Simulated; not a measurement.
In(OEt2)F3 (C4H10F3InO). Total charge 0; singlet. Geometry PBE-D4/def2-SVP.

```xyz
19

In    0.245   -0.720   -2.310
O    -0.136    0.036   -0.203
C     0.758   -0.590    0.766
C     0.333   -2.033    0.951
C    -0.214    1.492   -0.148
C    -1.165    1.956    0.939
H     0.683   -0.019    1.714
H     1.794   -0.503    0.372
H    -0.667   -2.096    1.423
H     0.284   -2.570   -0.020
H     1.064   -2.557    1.599
H     0.813    1.897   -0.016
H    -0.575    1.783   -1.155
H    -0.822    1.669    1.953
H    -1.240    3.062    0.915
H    -2.178    1.537    0.778
F     2.205   -0.484   -2.135
F    -0.790    0.732   -3.173
F    -0.392   -2.592   -2.249
```

In the def2 sets In takes a core potential; there is no spin–orbit coupling.

(1) Estimate the orbital energies around the gap (eV) with HF/def2-TZVP, LDA (SPW92)/def2-TZVP, PBE-D4/def2-SVP, PBE-D4/def2-TZVP, PBE0-D4/def2-TZVP.

Answers

(1) 
```tsv
orbital	HF/def2-TZVP	LDA (SPW92)/def2-TZVP	PBE-D4/def2-SVP	PBE-D4/def2-TZVP	PBE0-D4/def2-TZVP
HOMO−5	-15.26	-8.64	-7.89	-8.34	-10.37
HOMO−4	-14.90	-8.56	-7.87	-8.26	-10.24
HOMO−3	-14.66	-8.50	-7.85	-8.24	-10.19
HOMO−2	-14.36	-8.49	-7.80	-8.21	-10.14
HOMO−1	-13.94	-8.46	-7.75	-8.20	-10.04
HOMO	-13.18	-7.72	-7.43	-7.59	-9.20
LUMO	1.20	-3.61	-2.92	-3.19	-2.22
LUMO+1	2.59	-0.67	-0.08	-0.37	0.45
LUMO+2	2.89	-0.26	0.41	-0.05	0.75
LUMO+3	2.95	-0.01	0.72	0.19	0.93
LUMO+4	3.49	0.02	0.82	0.20	0.94
LUMO+5	4.41	0.67	1.45	0.90	1.82
```

Run times: 5 timed runs behind this (inputs of 19 atoms) took 1.8 to 2.5 s of wall time each (median 2.2 s), on one NVIDIA H100 GPU, with 2 threads of AMD EPYC 7R13. For example: PBE0-D4/def2-TZVP single point, 1.9 s; PBE-D4/def2-SVP single point, 2.3 s; PBE-D4/def2-TZVP single point, 2.5 s. The times give a sense of scale, and aren't a controlled comparison. The hosts and some GPUs were shared, and the program was a development build.
